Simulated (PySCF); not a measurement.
C₃H₅ClOSi, SMILES ClC([SiH2]O)=C=C. Atoms are numbered in the order given.

```xyz
11

C      2.4622    -1.1374    -0.0239
C      1.3910    -0.3831    -0.0433
C      0.2832     0.3139    -0.0556
Cl     0.3047     2.0792    -0.2294
Si    -1.4377    -0.4349     0.1059
O     -1.3317    -2.0888     0.2586
H      2.8811    -1.5538    -0.9473
H      2.9823    -1.3677     0.9133
H     -2.0897     0.2161     1.2781
H     -2.2138    -0.1696    -1.1286
H     -0.7782    -2.4329     0.9696
```

Geometry: B3LYP-D3(BJ)/def2-SVP. The structure was generated by enumeration, and PubChem lists no compound with its InChIKey, so it may never have been made. Other conformers were not sampled.

Computed with PBE/def2-TZVP run with PySCF.

ESP charges are fitted to the potential on shells at 1.4 to 2.0 van der Waals radii. Atomic charges (e):

```csv
atom,ESP fit,Löwdin,IAO,meta-Löwdin
C1,-0.64,-0.19,-0.34,-0.28
C2,0.33,-0.12,0.03,0.03
C3,-0.33,-0.53,-0.35,-0.28
Cl4,-0.04,0.37,-0.02,-0.05
Si5,0.50,0.16,0.99,0.84
O6,-0.59,-0.11,-0.77,-0.72
H7,0.26,0.15,0.18,0.15
H8,0.25,0.14,0.18,0.15
H9,-0.09,-0.03,-0.14,-0.11
H10,-0.04,-0.02,-0.12,-0.09
H11,0.41,0.18,0.37,0.35
```

Computed Mayer and Wiberg (Löwdin basis) orders of the bonds:
```tsv
bond	Mayer	Wiberg
C1–C2	1.93	2.15
C2–C3	1.74	2.03
C3–Cl4	1.02	1.59
C3–Si5	0.91	1.06
Si5–O6	1.23	1.70
C1–H7	0.92	0.86
C1–H8	0.93	0.86
Si5–H9	0.91	0.92
Si5–H10	0.93	0.92
O6–H11	0.88	1.02
```
